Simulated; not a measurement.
Gas-phase electronic energies from the program, PBE0-D4/def2-TZVP geometries. CCSD(T)/CBS adds triple-zeta CCSD(T) − MP2 to the extrapolated MP2 energy (def2 sets, frozen cores). Functionals use def2-TZVPP. Each species was taken in one conformer, which may not be the lowest. Close contacts that the SMILES don't draw, and that count in the energies: O···B 1.68 Å in `BCO`.

`FCC(F)OC(F)F` + `BCO` → `BCOC(F)F` + `OC(F)CF`  (substitution at a C–O bond)

| level | ΔE (kJ/mol) |
| --- | --- |
| r2SCAN | -14.5 |
| MP2/def2-TZVPP | -9.6 |

**Question.** What does CCSD(T)/CBS give? (Estimate.)

**Answer.** Computed: -15.7 kJ/mol. The listed levels differ from it by 1.2, 6.1 kJ/mol.

Largest T1 diagnostic among the species: 0.012.

In def2-TZVPP, CCSD(T) changes the Hartree–Fock value by +29.1 kJ/mol (the triples alone add +4.5 kJ/mol) and MP2 changes it by +31.8 kJ/mol. From PBE to PBE0 (25 % exact exchange), in def2-TZVPP and without D4, ΔE moves by −3.9 kJ/mol.

CCSD(T)/CBS has its own doubt, a few kJ/mol and more with outer-core shells, so smaller differences from it don't rank the levels.

Wall times of runs on species here: PBE0-D4/def2-TZVP vibrational analysis (3 runs), 49 s to 2.1 min each. They ran on 2 to 4 threads of Arm Neoverse V2. Shared hosts; development build.
